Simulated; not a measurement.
Start from `C=C(O)B[SiH3]` and change one atom or group to get `C=C(O)[Se][GaH2]`.

PBE0-D4/def2-TZVP geometries, multiplicity 1. Each molecule was computed in one conformer, which needn't be the lowest.

Scalar relativity is left out up to krypton.

```json
{"property": "size of the dipole moment (ωB97M-V/def2-TZVPP) / D", "`C=C(O)B[SiH3]`": "0.55"}
{"property": "size of the dipole moment (PBE/def2-TZVPP) / D", "`C=C(O)B[SiH3]`": "0.34"}
{"property": "HOMO energy (ωB97M-V/def2-TZVPP) / eV", "`C=C(O)B[SiH3]`": "-9.45"}
{"property": "HOMO–LUMO gap (ωB97M-V/def2-TZVPP) / eV", "`C=C(O)B[SiH3]`": "8.80"}
{"property": "LUMO energy (PBE0/def2-TZVPP) / eV", "`C=C(O)B[SiH3]`": "-2.61"}
{"property": "LUMO energy (B3LYP/def2-TZVPP) / eV", "`C=C(O)B[SiH3]`": "-2.78"}
```

Q: Give the same properties after the change, and the shifts. (An estimate is asked.)

A: The calculation gave: 
```
                                          property  `C=C(O)[Se][GaH2]`  shift
size of the dipole moment (ωB97M-V/def2-TZVPP) / D                2.79   2.24
    size of the dipole moment (PBE/def2-TZVPP) / D                2.62   2.28
             HOMO energy (ωB97M-V/def2-TZVPP) / eV               -8.24   1.21
           HOMO–LUMO gap (ωB97M-V/def2-TZVPP) / eV                9.08   0.28
                LUMO energy (PBE0/def2-TZVPP) / eV               -0.80   1.81
               LUMO energy (B3LYP/def2-TZVPP) / eV               -1.05   1.73
```

With PBE0 the HOMO rises by 1.08 eV and the LUMO rises by 1.81 eV, so the gap widens by about 0.73 eV. PBE moves the HOMO by 0.99 eV and ωB97M-V by 1.21 eV. Dipoles are sizes alone; their direction can turn.

B3LYP here is the variant with VWN-RPA as its local correlation; programs differ in this.

Spin–orbit coupling is left out; it splits and shifts lone-pair levels of the heavy atoms by tenths of an eV.

Positive LUMOs are unbound, so they and the gaps depend on the basis.

Wall-clock times of runs on species here (10 to 12 atoms): PBE0-D4/def2-TZVPP single point (2 runs), 2.8 to 8.5 s each on 2 to 4 threads; wB97M-V/def2-TZVPP single point (2 runs), 11 to 26 s each on 2 to 4 threads; PBE0-D4/def2-TZVP relaxation (2 runs), 62 to 91 s each on 2 to 4 threads, plus one NVIDIA H100 GPU for one of the runs. They ran on AMD EPYC 7R13 or Arm Neoverse V1. The hosts and some GPUs were shared, and the program was a development build.
